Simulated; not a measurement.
`S[Si]1([ZnH])N[SiH2]1` + H₂ → `[ZnH][SiH]1N[SiH2]1` + H₂S at 500 K and 1 bar (hydrogenolysis of the Si–S bond).

Isolated molecules relaxed with PBE0-D4/def2-TZVP; ΔE leaves out vibrations. CCSD(T)/CBS adds triple-zeta CCSD(T) − MP2 to the extrapolated MP2 energy (def2 sets, frozen cores). This one scheme is used for every species. Scalar relativity is left out up to krypton. One conformer a species, not always the lowest.

```
                species  CCSD(T)/CBS energy (Eh)  H − E (kJ/mol)  S (J/(mol·K))
`S[Si]1([ZnH])N[SiH2]1`              -2812.04740           187.3          471.9
                     H₂                 -1.17544            41.0          145.5
  `[ZnH][SiH]1N[SiH2]1`              -2414.22830           171.8          416.0
                    H₂S               -398.97279            57.0          224.0
```

H − E and S are ideal-gas, rigid-rotor, harmonic terms from PBE0-D4/def2-TZVP, for one conformer and one mirror image of each species. For small species the MP2-based limit differs from directly extrapolated CCSD(T) by up to some mEh (0.8 for H₂); such offsets cancel only in part. 1 Eh = 2625.50 kJ/mol, R = 8.31446 J/(mol·K).

Question: By hand: ΔE, ΔH, ΔS and ΔG.

Answer: ΔE = (-2414.22830) + (-398.97279) − (-2812.04740) − (-1.17544) = 0.02175 Eh = 57.1 kJ/mol. Δ(H − E) = 171.8 + 57.0 − 187.3 − 41.0 = 0.5, so ΔH = 57.6 kJ/mol. ΔS = 416.0 + 224.0 − 471.9 − 145.5 = 22.6 J/(mol·K). ΔG = 57.6 − 500 × (22.6)/1000 = 46.3 kJ/mol.

Question: By hand: the equilibrium constant, and the temperature at which ΔG would vanish if ΔH and ΔS stayed fixed.

Answer: log₁₀ K = −ΔG/(RT ln 10) = -4.8. ΔG = 0 at ΔH/ΔS = 2549 K, far beyond where these terms or the molecules hold.

ΔH outweighs TΔS. A doubt of 5 kJ/mol in ΔE shifts log₁₀ K by 0.5 here. Other conformers and mirror images would add mixing entropy, several J/(mol·K) or more a flexible species. These are equilibria of isolated gas molecules and say nothing of rates. Largest T1 diagnostic: 0.015 (customary marks: 0.02 for closed shells, 0.045 for open ones).

Wall times of runs on species here (2 to 10 atoms): PBE0-D4/def2-TZVP relaxation (4 runs), 0.15 to 74 s each; PBE0-D4/def2-TZVP vibrational analysis (4 runs), 0.15 s to 3.3 min each. They ran on 2 to 4 threads of Arm Neoverse V1 or Arm Neoverse V2 (where recorded). Some hosts were shared, and the program was a development build.
